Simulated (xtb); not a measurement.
C4H12N, charge +3, singlet, geometry from GFN2-xTB of the parent state, the diethylammonium cation of charge +1 (a state made from the parent by changing its charge).

The xtb input:
```
$ xtb mol.xyz --gfn 2 --chrg 3 --uhf 0 --json

# file mol.xyz
17

C      2.32118577     0.48145458     0.31698878
C      0.96756250    -0.17322352     0.51847328
N      0.08849413     0.08751644    -0.65705893
C     -1.25486981    -0.56366406    -0.60952128
C     -2.15389824     0.08556691     0.42568360
H      2.82837580     0.08491368    -0.55958623
H      2.95005381     0.28265233     1.17969692
H      2.22997426     1.56038370     0.21639354
H      1.07575142    -1.25364395     0.62804078
H      0.48229329     0.22374059     1.41004296
H     -0.04377017     1.10424493    -0.74172856
H      0.59069458    -0.22438923    -1.49748750
H     -1.70677435    -0.47369107    -1.59925128
H     -1.11223351    -1.62257605    -0.38810757
H     -3.14459500    -0.35452648     0.35870007
H     -1.79437736    -0.07388486     1.43770990
H     -2.25473300     1.15335782     0.24524340
```

**Question.** What does this run give for the HOMO-LUMO gap, total energy, partial charges in atom order?

**Answer.** 
| Item | Value |
|---|---|
| HOMO-LUMO gap | 0.14 eV |
| total energy | -15.5725 Eh |
| partial charges in atom order | C1 -0.13, C2 -0.04, N3 -0.05, C4 -0.04, C5 -0.14, H6 0.32, H7 0.27, H8 0.28, H9 0.25, H10 0.26, H11 0.31, H12 0.32, H13 0.31, H14 0.25, H15 0.26, H16 0.32, H17 0.26 |

The gap is so small that thermal smearing leaves 1.87 electrons in the HOMO and 0.14 in the LUMO. This is therefore no clean closed-shell singlet, and it needn't be the ground state of the trication: a triplet may lie lower and wasn't run here. The geometry isn't relaxed for this charge.
